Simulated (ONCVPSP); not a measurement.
**Pseudopotential generation for W: ONCV, PBE, fully relativistic.**

| Property | Result |
| --- | --- |
| Element | tungsten |
| Generator | ONCVPSP 4.0.1 |
| Type | optimised norm-conserving Vanderbilt (ONCV) |
| Functional | PBE |
| Relativity | fully relativistic |
| Frozen core | [Kr] 4d10 |
| Valence charge | 28 |
| Reference configuration | 4f14 5s2 5p6 5d4 6s2 |
| Partial waves | 5s+6s: rc 1.55 bohr, ncon 5, nbas 9, qcut 8.2 1/bohr, 2 projectors; 5p: rc 1.20 bohr, ncon 5, nbas 9, qcut 6.8 1/bohr, 3 projectors, debl 3 Ha; 5d: rc 1.80 bohr, ncon 3, nbas 6, qcut 5.3 1/bohr, 2 projectors, debl 3.9 Ha; 4f: rc 1.10 bohr, ncon 4, nbas 8, qcut 13.8 1/bohr, 1 projector |
| Local potential | polynomial inside 0.90 bohr (lpopt 4, dvloc0 -1 Ha) |
| Core correction | none |

Open shells are filled in proportion to 2j + 1.

All-electron outer shells of the reference configuration (PBE, scalar-relativistic, ld1.x):

```json
{"shell": "4d", "level (eV)": "-238.43", "outermost node (bohr)": "0.22", "outermost maximum (bohr)": "0.45"}
{"shell": "5s", "level (eV)": "-79.07", "outermost node (bohr)": "0.53", "outermost maximum (bohr)": "0.96"}
{"shell": "5p", "level (eV)": "-43.20", "outermost node (bohr)": "0.57", "outermost maximum (bohr)": "1.09"}
{"shell": "4f", "level (eV)": "-33.21", "outermost node (bohr)": "–", "outermost maximum (bohr)": "0.43"}
{"shell": "6s", "level (eV)": "-5.71", "outermost node (bohr)": "1.28", "outermost maximum (bohr)": "2.67"}
{"shell": "5d", "level (eV)": "-4.48", "outermost node (bohr)": "0.63", "outermost maximum (bohr)": "1.49"}
```

(1) Is a potential produced?

## Answers

(1) No. ONCVPSP 4.0.1 stopped with "ERROR pspot: first pseudo wave function has node, program will stop": the optimised pseudo-wave of the first projector has a node, so the radial equation cannot be inverted for a potential. It happened in the s channel.

Timing: the ONCVPSP run behind this lasted 0.21 s of wall time on one thread (processor not recorded).
